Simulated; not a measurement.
Values are calculated unless marked as measured or tabulated.
All-electron atom: the actinium ion Ac15+ in [Xe] 4f14 5d6. Code: a radial shooting solver on a logarithmic mesh with Libxc functionals. Model: Dirac Kohn-Sham, BLYP, spin-unpolarised, spherical densities, finite nucleus; open shells fill j = l - 1/2 first; Fermi nuclear charge, rms radius 5.6697 fm.

Unscreened Slater integrals over Kohn-Sham orbitals (eV). Large and small components are both included.

F0(5d5/2,5d5/2): 27.469
F2(5d5/2,5d5/2): 14.702
F4(5d5/2,5d5/2): 10.105
F0(5d5/2,5d3/2): 27.784
F2(5d5/2,5d3/2): 14.852
G2(5d5/2,5d3/2): 14.813
G4(5d5/2,5d3/2): 10.182
F0(5d5/2,5p3/2): 28.926
F2(5d5/2,5p3/2): 15.359
G1(5d5/2,5p3/2): 19.311
G3(5d5/2,5p3/2): 12.270
F0(5d5/2,5p1/2): 29.937
G3(5d5/2,5p1/2): 11.458
F0(5d3/2,5d3/2): 28.117
F2(5d3/2,5d3/2): 15.033
F0(5d3/2,5p3/2): 29.316
F2(5d3/2,5p3/2): 15.643
G1(5d3/2,5p3/2): 19.812
G3(5d3/2,5p3/2): 12.598
F0(5d3/2,5p1/2): 30.390
G1(5d3/2,5p1/2): 18.960
F0(5p3/2,5p3/2): 30.732
F2(5p3/2,5p3/2): 16.650
F0(5p3/2,5p1/2): 32.030
G2(5p3/2,5p1/2): 16.563
F0(5p1/2,5p1/2): 33.611

The calculation behind this took 0.17 s of wall time on one thread (processor not recorded).
